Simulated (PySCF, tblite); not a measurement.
Isomers of C8H9ClSi. Level: GFN2-xTB in tblite, geometry and Hessian alike; calculated harmonic values, unscaled, isolated species. This tight-binding method is rough: wavenumbers can miss measured ones by several per cent, in bad cases by 10 to 20. Modes of hydrogen on silicon can be 10 to 20 % off. One conformer each.

Electronic energies: PBE0/pcSseg-1 single points on the GFN2-xTB geometries (PySCF, gas phase).

```
                       SMILES  electronic energy, lowest = 0 (kJ/mol)
C#C/C=C1\C(=C)C[C@H]1[SiH2]Cl                                     0.0
      C#C/C=C(\C#C)C[SiH2]CCl                                   188.5
C#C/C=C1\[SiH2]C(=C)C[C@H]1Cl                                    66.1
```

How do GFN2-xTB zero-point energies change the relative energies?

```csv
SMILES,ZPE (kJ/mol),of it from modes above 1550 cm⁻¹,electronic (kJ/mol),"with ZPE, lowest = 0 (kJ/mol)",lowest mode (cm⁻¹),rings
C#C/C=C1\C(=C)C[C@H]1[SiH2]Cl,352.0,190.1,0.0,0.0,30,1
C#C/C=C1\[SiH2]C(=C)C[C@H]1Cl,352.4,188.7,66.1,66.5,41,1
C#C/C=C(\C#C)C[SiH2]CCl,342.7,194.1,188.5,179.2,15,0
```

The zero-point energies span 9.7 kJ/mol, from `C#C/C=C(\C#C)C[SiH2]CCl` to `C#C/C=C1\[SiH2]C(=C)C[C@H]1Cl`. The order is unchanged.

And how do the electronic energies of GFN2-xTB itself compare?

`C#C/C=C1\C(=C)C[C@H]1[SiH2]Cl` 0.0; `C#C/C=C1\[SiH2]C(=C)C[C@H]1Cl` 99.5; `C#C/C=C(\C#C)C[SiH2]CCl` 231.5 kJ/mol, lowest = 0. Against the energies above, taken from the same isomer `C#C/C=C1\C(=C)C[C@H]1[SiH2]Cl`, the largest difference is 43.0 kJ/mol.

Wall times with 19 atoms in the input: PBE0/pcSseg-1 NMR shielding in PySCF (3 runs), 61 to 98 s each. They ran on one thread of Arm Neoverse N1 or Arm Neoverse V2. The hosts were shared with other jobs, which can slow a run.
